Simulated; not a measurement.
The numbers below are computed, except where a source is named.
Ds, 110 electrons, occupied as [Rn] 5f14 6d9 7s1 (a chosen configuration; the ground configuration is not known). Code: a radial shooting solver on a logarithmic mesh with Libxc functionals. Model: scalar-relativistic Kohn-Sham, r2SCAN, spin-polarised, spherical densities, finite nucleus; open shells are filled with parallel spins first (spin-orbit coupling, left out, can overturn this in heavy ions); meta-GGA in the generalised Kohn-Sham scheme; Fermi nuclear charge, rms radius 6.05 fm (estimated from 0.836 A^(1/3) + 0.57 fm).

Local quantities along the radius. ELF = 1/(1 + alpha^2) is the electron localisation function; alpha = (tau - tau_W)/tau_unif compares the Pauli kinetic energy density with that of the uniform gas (summed over spins). tau is taken from the large components.

r (bohr)     ELF    alpha
0.000626   1.000  0.01292
0.0008552  1.000  0.01607
0.001168   1.000  0.02076
0.001609   0.999  0.02842
0.002198   0.998  0.04115
0.003003   0.996  0.06467
0.004102   0.987   0.1127
0.005604   0.953   0.2214
0.007656   0.811   0.4823
0.01046    0.493    1.014
0.0144     0.334    1.412
0.01968    0.503   0.9931
0.02688    0.730   0.6087
0.03673    0.703   0.6493
0.05018    0.406    1.211
0.06855    0.439    1.131
0.09365    0.693   0.6653
0.129      0.470    1.062
0.1762     0.422    1.171
0.2407     0.706   0.6452
0.3288     0.402    1.219
0.4492     0.461    1.081
0.6137     0.633   0.7616
0.8384     0.448    1.110
1.155      0.514   0.9728
1.577      0.520   0.9607
2.155      0.422    1.171
2.944      0.304    1.515
4.022      0.110    2.850
5.495      0.011    9.392
7.507      0.000    58.49

On this mesh the ELF has minima near r = 0.014, 0.059, 0.15, 0.39, 0.84 bohr, which separate the shells, and maxima near 0.031 (0.75), 0.094 (0.69), 0.24 (0.71), 0.53 (0.64), 1.3 (0.54).

Self-consistent cycle (total energy in hartree, residual of the potential): 1: -44672.68615, 2e+01; 2: -44679.34337, 1e+01; 3: -44680.08249, 2e+00; 4: -44679.91208, 2e-01; 5: -44680.04498, 3e-02; 6: -44680.04504, 9e-03; 7: -44680.04885, 3e-03; 8: -44680.04878, 4e-04; 9: -44680.04880, 2e-04; 10: -44680.04880, 6e-06.

Timing: the run behind this took 0.44 s of wall time on one thread (processor not recorded).
